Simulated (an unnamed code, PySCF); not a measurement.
C3H7AlO2, singlet, at a GFN2-xTB geometry (such geometries of metal compounds can be far from the true shape), with bond 11-10 at 2.4 times its length. Base run: CASSCF(6,6)/STO-3G in PySCF.

Input for PySCF:
```python
from pyscf import gto, scf, mcscf
import numpy

mol = gto.M(
    atom='''
Al    0.22802626    0.46448795    0.35833426
C    -1.60028609    0.95936064   -0.22334597
C    -2.34579765    0.17910071   -0.99240863
H    -2.00589978    1.91211009    0.10363559
H    -3.34504136    0.44913024   -1.31103781
H    -1.98505753   -0.77664317   -1.34145455
O     1.01812266    1.54547346    1.31214400
H     1.51987135    2.12860418    1.86160046
O     0.82232935   -0.98981412   -0.15401745
C     1.27136298   -2.22489847   -0.61822315
H     0.95520131   -2.38121167   -3.21915602
H     2.33165781   -2.35598009   -0.38491508
H     0.70520787   -3.03218742   -0.14537467
''',
    basis='sto-3g',
    verbose=4,
)

mf = scf.RHF(mol)
mf.kernel()
mc = mcscf.CASSCF(mf, 6, 6)
mc.fix_spin_(ss=0.0)
mc.kernel()
occ = numpy.linalg.eigvalsh(mc.fcisolver.make_rdm1(mc.ci, mc.ncas, mc.nelecas))[::-1]
ss = mc.fcisolver.spin_square(mc.ci, mc.ncas, mc.nelecas)[0]
print('natural occupations', occ.round(4), ' <S^2>', round(ss, 4))
```

Programs used: unnamed code, PySCF; a row that names a program was run with it.

The base run was repeated with changes; each row names its change, and settings that it needs were set with it.

| change | ΔE vs base (mEh) | natural occupations | <S^2> of the state | outcome |
|---|---|---|---|---|
| base | 0.000 | 1.98 1.89 1.30 0.70 0.12 0.02 | 0.00 | converged |
| state_average = 2 states | 0.946 | - | - | converged |
| orbitals = fixed (CASCI); correction = SC-NEVPT2 | [?] | [?] | 0.00 | converged |
| active space = 8 electrons, 7 orbitals | -1.072 | 2.00 1.98 1.89 1.30 0.70 0.12 0.02 | 0.00 | converged |
| active space = 10 electrons, 9 orbitals | -29.800 | 1.99 1.98 1.97 1.89 1.31 0.70 0.12 0.03 0.02 | 0.00 | converged |
| active space = 8 electrons, 6 orbitals | [?] | [?] | 0.00 | converged |
| active space = 4 electrons, 3 orbitals | 58.762 | 2.00 1.31 0.69 | 0.00 | converged |
| active space = 6 electrons, 7 orbitals | - | - | - | not converged |
| code = unnamed; correction = SC-NEVPT2, all electrons | [?] | - | - | converged |
| conv_tol = 1e-5 | 0.000 | 1.98 1.89 1.30 0.70 0.12 0.02 | 0.00 | converged |
| solver = newton | 0.000 | 1.98 1.89 1.30 0.70 0.12 0.02 | 0.00 | converged |

### Question
What belongs in the gaps?

### Answer

- orbitals = fixed (CASCI); correction = SC-NEVPT2, ΔE vs base (mEh): -210.9
- orbitals = fixed (CASCI); correction = SC-NEVPT2, natural occupations: 2.00 1.97 1.33 0.67 0.03 0.00
- active space = 8 electrons, 6 orbitals, ΔE vs base (mEh): 15.811
- active space = 8 electrons, 6 orbitals, natural occupations: 2.00 2.00 1.89 1.31 0.69 0.12
- code = unnamed; correction = SC-NEVPT2, all electrons, ΔE vs base (mEh): -208.1

Active orbitals are taken around the Fermi level unless the row says otherwise; CASSCF can end in different local minima, and two programs can end on different orbitals. State-averaged rows give the lowest state.
